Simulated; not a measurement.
A made-up structure of C2H3NSi, singlet:

```xyz
7
angstrom
C -1.1070 1.3140 -0.1482
Si 0.3151 1.2157 1.2091
C 0.8994 -0.6798 0.4051
N 1.3653 -1.8341 0.0262
H -1.3881 0.5132 -1.0185
H -1.8322 2.2951 -0.1570
H 1.7474 -2.8241 -0.3167
```

It is relaxed with PBE-D4/def2-SVP and then PBE0-D4/def2-TZVP. Atoms count as bonded within 1.22 times the sum of their covalent radii (H–H: 0.88 Å). The end point is not checked to be a true minimum.

Question: Does its bonding change? (Judge from chemistry; the calculation decides.)

Answer: Computed: No: no bond forms or breaks.

Where it ends: The first stage lowers the energy by 1.69 eV in 5 steps. It ends as C₂H₃NSi (C=[Si]=C=N):
```
7
angstrom
C -0.9889 1.1731 -0.1319
Si 0.2816 1.0856 1.0793
C 0.8032 -0.6071 0.3615
N 1.2192 -1.6377 0.0235
H -1.2392 0.4588 -0.9098
H -1.6363 2.0492 -0.1401
H 1.5603 -2.5218 -0.2825
```

For scale, one of the runs: PBE0-D4/def2-TZVP relaxation, 148 basis functions, launched by `dft run in.yaml --threads 2 --pin off --events-out ev --progress --plain --max-ram 4352MiB`. Hardware: 2 CPU threads of an Arm Neoverse V2, shared host. Wall time about 23 s.
